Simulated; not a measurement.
The numbers below are computed, except where a source is named.
V, 23 electrons, occupied as [Ne] 3s2 3p5 3d3 4s2 5s1 (not the ground configuration). Level of theory: non-relativistic Kohn-Sham, BLYP, spin-polarised, spherical densities, point nucleus; open shells are filled with parallel spins first (a radial shooting solver on a logarithmic mesh with Libxc functionals).

X-ray form factor f0, the Fourier transform of the density (f0(0) = 23):

sin(theta)/lambda (1/angstrom),f0 (electrons)
0.05,21.616
0.1,19.935
0.15,18.295
0.2,16.644
0.25,15.151
0.3,13.809
0.4,11.497
0.5,9.705
0.6,8.418
0.8,6.880
1,5.922
1.25,4.870
1.5,3.896
2,2.468

Run time: the calculation behind this took 0.24 s (wall time) on one thread (processor not recorded).
